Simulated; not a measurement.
Basis-set extrapolation for C₂H₈FNSi (`C[Si](C)(N)F`) (PBE0-D4/def2-TZVP geometry, frozen core). Multiplicity 1, RHF reference.

```json
{"": "HF", "def2-TZVPP": "-523.467224", "def2-QZVPP": "-523.488096"}
{"": "MP2 correlation", "def2-TZVPP": "-0.943270", "def2-QZVPP": "-1.015579"}
{"": "CCSD(T) correlation", "def2-TZVPP": "-1.020237", "def2-QZVPP": "not run"}
```

Energies in hartree. Use E(X) = E(∞) + A·exp(−7.88·√X) for Hartree–Fock and E(X) = E(∞) + B·X^(−2.97) for correlation, with X = 3 and 4, and add CCSD(T) minus MP2 of the smaller set to the MP2 limit.

Q: What is the CCSD(T) energy at the basis-set limit?

A: HF limit: -523.488096 + (-0.020872) × 0.13774 = -523.49097. MP2 limit: -1.015579 + (-0.072309) × 0.74074 = -1.06914. Higher-order term: -1.020237 − (-0.943270) = -0.07697. Total: -524.63708 hartree, 392.8 kJ/mol below CCSD(T)/def2-TZVPP.

Wall-clock times of runs on this molecule (13 atoms): PBE0-D4/def2-TZVPP single point, 2.6 s; PBE0-D4/def2-TZVP vibrational analysis, 2.5 min. They ran on 4 threads of Intel Xeon at 2.8 GHz. The hosts were shared with other jobs. The program was a development build.
